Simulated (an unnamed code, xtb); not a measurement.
**Two structures of C2H8SiSn**

Structure X is `C[SiH](C)[SnH]`, a singlet and structure Y is a singlet given by its coordinates. Both are isolated molecules in the gas phase, relaxed with PBE-D3(BJ)/def2-SVP; the shapes shown needn't be the lowest conformers.

X (Å):

```yaml
atoms:
  - { symbol: C, position_ang: [-1.7553, -0.2869, -1.8223] }
  - { symbol: C, position_ang: [-0.7823, -0.2822, 1.1353] }
  - { symbol: Si, position_ang: [-1.4727, -1.3600, -0.2748] }
  - { symbol: Sn, position_ang: [-3.5411, -2.9224, 0.3815] }
  - { symbol: H, position_ang: [-0.8215, 0.2334, -2.1214] }
  - { symbol: H, position_ang: [-2.5287, 0.4854, -1.6324] }
  - { symbol: H, position_ang: [-2.0957, -0.9024, -2.6794] }
  - { symbol: H, position_ang: [-0.4138, -2.3959, -0.6280] }
  - { symbol: H, position_ang: [-1.5202, 0.4855, 1.4458] }
  - { symbol: H, position_ang: [-0.5410, -0.9026, 2.0211] }
  - { symbol: H, position_ang: [0.1401, 0.2435, 0.8109] }
  - { symbol: H, position_ang: [-2.7200, -3.1840, 1.9667] }
```

Y (Å):

```yaml
atoms:
  - { symbol: C, position_ang: [0.1236, -0.8135, 0.4097] }
  - { symbol: C, position_ang: [-2.6446, -0.2526, -1.0733] }
  - { symbol: Si, position_ang: [-1.3198, -1.4619, -0.6067] }
  - { symbol: Sn, position_ang: [-3.9975, -1.3023, 0.4591] }
  - { symbol: H, position_ang: [-0.2616, -0.1788, 1.2323] }
  - { symbol: H, position_ang: [0.7945, -0.2008, -0.2264] }
  - { symbol: H, position_ang: [0.7146, -1.6415, 0.8486] }
  - { symbol: H, position_ang: [-0.9070, -2.4240, -1.6882] }
  - { symbol: H, position_ang: [-2.4322, 0.7987, -0.8065] }
  - { symbol: H, position_ang: [-3.0365, -0.3417, -2.1025] }
  - { symbol: H, position_ang: [-2.1229, -2.4563, 0.3578] }
  - { symbol: H, position_ang: [-3.0861, -0.4599, 1.7747] }
```

Close contacts (Å): C1–Si3 1.88, C2–Si3 1.85, C2–Sn4 2.30, Si3–Sn4 2.89, C1–H5 1.11, C1–H6 1.11, C1–H7 1.11, C2–H9 1.11, C2–H10 1.10, Si3–H8 1.51, Si3–H11 1.60, Sn4–H11 2.20, Sn4–H12 1.81.

Estimate E(Y) − E(X) at the level CCSD(T)/def2-SVP + ΔMP2/def2-TZVPP.

Too close to call at this level: CCSD(T)/def2-SVP + ΔMP2/def2-TZVPP gives E(Y) − E(X) = +0.88 kcal/mol.

Level by level:

```
                             level             geometry  E(Y) − E(X) (kcal/mol)  departure from the last row (kcal/mol)  job, with rough time for the two
               PBE-D3(BJ)/def2-SVP  PBE-D3(BJ)/def2-SVP                     +3.13                                   +2.24                optimisation, 69 s
                       HF/def2-SVP  PBE-D3(BJ)/def2-SVP                    +10.40                                   +9.52           part of the CCSD(T) run
                      MP2/def2-SVP  PBE-D3(BJ)/def2-SVP                     +3.26                                   +2.38           part of the CCSD(T) run
                  CCSD(T)/def2-SVP  PBE-D3(BJ)/def2-SVP                     +5.00                                   +4.11                      single point
CCSD(T)/def2-SVP + ΔMP2/def2-TZVPP  PBE-D3(BJ)/def2-SVP                     +0.88                                                        single point, 48 s
```

The largest departure from CCSD(T)/def2-SVP + ΔMP2/def2-TZVPP is that of HF/def2-SVP, 9.52 kcal/mol. Levels run at GFN2-xTB geometries aren't shown. The last row adds to CCSD(T) the change of the MP2 difference between the two basis sets, here −4.11 kcal/mol, a large step that makes the value less sure.

With harmonic frequencies from PBE-D3(BJ)/def2-SVP (ideal gas, rigid rotor, one conformer each, 298.15 K, 1 atm): on the last row, ΔE + ΔZPE = −0.19, ΔH = −0.93, ΔG = +1.06 kcal/mol.

The correlated steps freeze 11 core orbitals; the filled d shell of Sn is correlated, in a basis made for valence electrons. Atoms past krypton carry core potentials in the def2 sets and no spin–orbit term is included. Codes used: unnamed code; the last row on 2 threads of Arm Neoverse V2 on a shared host.
